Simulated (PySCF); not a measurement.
BBr3, singlet, geometry from GFN2-xTB.

PySCF was given this input:
```python
from pyscf import gto, scf, dft

mol = gto.M(
    atom='''
B     0.01808306   -0.01978242   -0.03760993
Br   -1.50731106   -1.11118164   -0.13755349
Br    0.01971195    1.66670358   -0.86448993
Br    1.48501581   -0.55269588    1.00741627
''',
    basis='sto-3g',
    verbose=4,
)

mf = dft.RKS(mol)
mf.xc = 'blyp'
mf.kernel()
```

Estimate the number of basis functions that BLYP/STO-3G (PySCF) returns for this input.

59

What is the computed nuclear repulsion energy (BLYP/STO-3G)?

745.8805 Eh

Give the Mulliken (on the basis functions themselves) charges in atom order at the level BLYP/STO-3G.

B1 -0.06, Br2 0.02, Br3 0.02, Br4 0.02
